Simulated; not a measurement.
All-electron atom: Ga+ in [Ar] 3d10 4s2 (the NIST ground configuration).

All-electron calculation, Dirac Kohn-Sham, Wu-Cohen GGA, spin-unpolarised, spherical densities, point nucleus. Program: a radial shooting solver on a logarithmic mesh with Libxc functionals.

Energy parts (eV):
| part | energy |
|---|---|
| total | -52880.860 |
| kinetic | 53931.442 |
| electron-nucleus | -127370.603 |
| Hartree | 22595.805 |
| exchange-correlation | -2037.504 |

Orbitals (lengths in bohr, moments of r in powers of bohr; r(max) is where P^2 peaks; r(90%) holds 90 % of the orbital's charge):
orbital  occ.  eigenvalue (eV)     <r^2>   r(max)       <r^4>  r(90%)
1s1/2       2        -10232.92  0.003180  0.03179  0.00002602  0.0869
2s1/2       2        -1269.689   0.05596   0.1826    0.005441   0.337
2p1/2       2        -1125.387   0.04357   0.1444    0.003846   0.308
2p3/2       4        -1097.727   0.04508   0.1473    0.004090   0.313
3s1/2       2        -156.1501    0.4913   0.5647      0.3925   0.977
3p1/2       2        -109.5070    0.5332   0.5612      0.5005    1.04
3p3/2       4        -105.8741    0.5505   0.5695      0.5340    1.05
3d3/2       4         -27.7604    0.8456   0.5309       1.890    1.39
3d5/2       6         -27.2975    0.8594   0.5338       1.956    1.40
4s1/2       2         -16.4113     5.581    1.846       51.05    3.31

The highest occupied level is 4s1/2 at -16.411 eV. For comparison, the ionisation energy in NIST's Atomic Spectra Database is 20.515 eV (measured). In exact Kohn-Sham theory the highest level is minus the ionisation energy, but local and semilocal functionals leave it too shallow, through self-interaction and a potential that decays too fast; potentials with the right tail come closer.

The calculation behind this needed 0.14 s on one thread (processor not recorded).
